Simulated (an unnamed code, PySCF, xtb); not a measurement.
Reaction R1 → P1, each structure at its B3LYP-D3(BJ)/def2-TZVP stationary point, reached from a drawn start; harmonic modes at that level show minima.
R1, H2O3S (SMILES O.O=[S+][O-]) (charge 0, multiplicity 1):
```xyz
6

O      1.23458    -1.42343     0.48283
S     -0.00004    -1.45016    -0.25964
O     -1.23438    -1.42328     0.48329
O     -0.00012     1.24088    -0.57274
H      0.76929     1.52815    -0.06711
H     -0.76933     1.52785    -0.06663
```
P1, H2O3S (SMILES O=S(O)O) (charge 0, multiplicity 1):
```
atom    x (Å)    y (Å)    z (Å)
----  -------  -------  -------
O      0.8507  -0.1920   1.2272
S      0.8138  -0.0544  -0.2228
O     -0.2498  -1.1754  -0.7464
O     -0.0199   1.3171  -0.5158
H     -0.8334  -1.4222  -0.0076
H     -0.5613   1.5271   0.2654
```

```json
[
 {"level": "GFN1-xTB", "reaction energy (kcal/mol)": "-20.68", "minus MP2/CBS(aug-cc-pV(T+d)Z, aug-cc-pV(Q+d)Z) + ΔCCSD(T)/aug-cc-pV(T+d)Z": "-26.70"},
 {"level": "GFN2-xTB", "reaction energy (kcal/mol)": "-15.53", "minus MP2/CBS(aug-cc-pV(T+d)Z, aug-cc-pV(Q+d)Z) + ΔCCSD(T)/aug-cc-pV(T+d)Z": "-21.56"},
 {"level": "PBE-D3(BJ)/def2-TZVPPD", "reaction energy (kcal/mol)": "5.04", "minus MP2/CBS(aug-cc-pV(T+d)Z, aug-cc-pV(Q+d)Z) + ΔCCSD(T)/aug-cc-pV(T+d)Z": "-0.98"},
 {"level": "PBE-D4/def2-TZVPPD", "reaction energy (kcal/mol)": "5.04", "minus MP2/CBS(aug-cc-pV(T+d)Z, aug-cc-pV(Q+d)Z) + ΔCCSD(T)/aug-cc-pV(T+d)Z": "-0.99"},
 {"level": "BLYP-D3(BJ)/def2-TZVPPD", "reaction energy (kcal/mol)": "9.32", "minus MP2/CBS(aug-cc-pV(T+d)Z, aug-cc-pV(Q+d)Z) + ΔCCSD(T)/aug-cc-pV(T+d)Z": "3.29"},
 {"level": "revPBE-D3(BJ)/def2-TZVPPD", "reaction energy (kcal/mol)": "7.10", "minus MP2/CBS(aug-cc-pV(T+d)Z, aug-cc-pV(Q+d)Z) + ΔCCSD(T)/aug-cc-pV(T+d)Z": "1.07"},
 {"level": "revPBE-D4/def2-TZVPPD", "reaction energy (kcal/mol)": "6.35", "minus MP2/CBS(aug-cc-pV(T+d)Z, aug-cc-pV(Q+d)Z) + ΔCCSD(T)/aug-cc-pV(T+d)Z": "0.33"},
 {"level": "B97M-V/def2-TZVPPD", "reaction energy (kcal/mol)": "4.86", "minus MP2/CBS(aug-cc-pV(T+d)Z, aug-cc-pV(Q+d)Z) + ΔCCSD(T)/aug-cc-pV(T+d)Z": "-1.16"},
 {"level": "PBE0-D4/def2-TZVPPD", "reaction energy (kcal/mol)": "1.74", "minus MP2/CBS(aug-cc-pV(T+d)Z, aug-cc-pV(Q+d)Z) + ΔCCSD(T)/aug-cc-pV(T+d)Z": "-4.28"},
 {"level": "CAM-B3LYP/def2-TZVPPD", "reaction energy (kcal/mol)": "3.65", "minus MP2/CBS(aug-cc-pV(T+d)Z, aug-cc-pV(Q+d)Z) + ΔCCSD(T)/aug-cc-pV(T+d)Z": "-2.38"},
 {"level": "CAM-B3LYP-D3(BJ)/def2-TZVPPD", "reaction energy (kcal/mol)": "3.57", "minus MP2/CBS(aug-cc-pV(T+d)Z, aug-cc-pV(Q+d)Z) + ΔCCSD(T)/aug-cc-pV(T+d)Z": "-2.45"},
 {"level": "wB97X-V/def2-TZVPPD", "reaction energy (kcal/mol)": "2.49", "minus MP2/CBS(aug-cc-pV(T+d)Z, aug-cc-pV(Q+d)Z) + ΔCCSD(T)/aug-cc-pV(T+d)Z": "-3.54"},
 {"level": "B2PLYP-D3(BJ)/def2-TZVPPD", "reaction energy (kcal/mol)": "7.90", "minus MP2/CBS(aug-cc-pV(T+d)Z, aug-cc-pV(Q+d)Z) + ΔCCSD(T)/aug-cc-pV(T+d)Z": "1.88"},
 {"level": "B2PLYP-D4/def2-TZVPPD", "reaction energy (kcal/mol)": "7.93", "minus MP2/CBS(aug-cc-pV(T+d)Z, aug-cc-pV(Q+d)Z) + ΔCCSD(T)/aug-cc-pV(T+d)Z": "1.90"},
 {"level": "MP2/aug-cc-pV(D+d)Z", "reaction energy (kcal/mol)": "12.20", "minus MP2/CBS(aug-cc-pV(T+d)Z, aug-cc-pV(Q+d)Z) + ΔCCSD(T)/aug-cc-pV(T+d)Z": "6.18"},
 {"level": "MP2/aug-cc-pV(T+d)Z", "reaction energy (kcal/mol)": "9.47", "minus MP2/CBS(aug-cc-pV(T+d)Z, aug-cc-pV(Q+d)Z) + ΔCCSD(T)/aug-cc-pV(T+d)Z": "3.45"},
 {"level": "MP2/aug-cc-pV(Q+d)Z", "reaction energy (kcal/mol)": "9.13", "minus MP2/CBS(aug-cc-pV(T+d)Z, aug-cc-pV(Q+d)Z) + ΔCCSD(T)/aug-cc-pV(T+d)Z": "3.11"},
 {"level": "MP2/CBS(aug-cc-pV(T+d)Z, aug-cc-pV(Q+d)Z)", "reaction energy (kcal/mol)": "8.82", "minus MP2/CBS(aug-cc-pV(T+d)Z, aug-cc-pV(Q+d)Z) + ΔCCSD(T)/aug-cc-pV(T+d)Z": "2.80"},
 {"level": "SCS-MP2/aug-cc-pV(Q+d)Z", "reaction energy (kcal/mol)": "9.18", "minus MP2/CBS(aug-cc-pV(T+d)Z, aug-cc-pV(Q+d)Z) + ΔCCSD(T)/aug-cc-pV(T+d)Z": "3.16"},
 {"level": "MP2/CBS(aug-cc-pV(T+d)Z, aug-cc-pV(Q+d)Z) + ΔCCSD(T)/aug-cc-pV(T+d)Z", "reaction energy (kcal/mol)": "6.02", "minus MP2/CBS(aug-cc-pV(T+d)Z, aug-cc-pV(Q+d)Z) + ΔCCSD(T)/aug-cc-pV(T+d)Z": "0.00"}
]
```

 The comparison column counts from a level with limits of its own.

P less R. No zero-point or thermal terms. One arrangement of each flexible species, with no search for the lowest. No counterpoise correction.

Frozen-core correlation throughout. CBS: X⁻³ extrapolation of the correlation energy, Hartree–Fock from the larger set.

Run with the unnamed code (Gaussian orbitals); PySCF for the D3/D4 terms; xtb for the GFN methods. Each number belongs to the level named beside it.

The unnamed code is a quantum-chemistry and plane-wave program.
